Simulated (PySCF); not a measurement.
# Radial density of Es+ (einsteinium, charge +1)

HSE06, [Rn] 5f10 7s2, one real determinant (an excited configuration). Calculation: PySCF 2.14, in cc-pVDZ-X2C; scalar relativity by spin-free X2C-1e.

```csv
r (bohr),4πr²ρ (e/bohr),4πr²(ρα − ρβ)
0.0111,137.0,0.0011
0.0186,133.6,0.0027
0.0313,191.8,0.0034
0.0526,171.8,0.0082
0.0885,179.7,0.1487
0.149,148.2,0.8154
0.251,144.0,0.9783
0.421,63.97,0.1701
0.709,44.97,3.9057
1.19,18.23,3.0256
2.01,4.503,0.4316
3.37,0.8810,0.0056
5.67,0.1200,-0.0029
9.54,9.464e-05,0.0000
```

Densities and radii are taken from the X2C orbitals without a picture-change correction, which distorts them close to the nucleus.

⟨L²⟩ = 34.01 against 42 for a pure I term, so this real determinant mixes terms. Spin-orbit coupling, absent here, splits the open shell strongly.

Question: Where is the radial spin density 4πr²(ρα − ρβ) most negative, and why is it negative at all?

Answer: Around r = 5.67 bohr, down to -0.0029 e/bohr: exchange with the open shell polarises the paired shells in an unrestricted calculation.
